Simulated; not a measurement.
Bk87+, 10 electrons, occupied as [Ne] (the NIST ground configuration).

All-electron calculation, Dirac Kohn-Sham, PBE, spin-unpolarised, spherical densities, point nucleus. Program: a radial shooting solver on a logarithmic mesh with Libxc functionals.

Energy parts (eV):
total: -561329.24
kinetic: 763522.46
electron-nucleus: -1351285.25
Hartree: 31967.87
exchange-correlation: -5534.32

Orbitals (lengths in bohr, moments of r in powers of bohr; r(max) is where P^2 peaks):
[
 {"orbital": "1s1/2", "occ.": "2", "eigenvalue (eV)": "-141542.7", "<1/r>": "136.3", "r(max)": "0.007327"},
 {"orbital": "2s1/2", "occ.": "2", "eigenvalue (eV)": "-34107.01", "<1/r>": "35.34", "r(max)": "0.04430"},
 {"orbital": "2p1/2", "occ.": "2", "eigenvalue (eV)": "-33388.74", "<1/r>": "35.10", "r(max)": "0.03107"},
 {"orbital": "2p3/2", "occ.": "4", "eigenvalue (eV)": "-28220.78", "<1/r>": "24.63", "r(max)": "0.04049"}
]

The highest occupied level is 2p3/2 at -28221 eV. The density falls to 0.001 e/bohr^3 at r = 0.24 bohr. For comparison, the ionisation energy in NIST's Atomic Spectra Database is 28380 eV (theoretical). In exact Kohn-Sham theory the highest level is minus the ionisation energy, but local and semilocal functionals leave it too shallow, through self-interaction and a potential that decays too fast; potentials with the right tail come closer.

Timing: the run behind this took 0.04 s of wall time on one thread (processor not recorded).
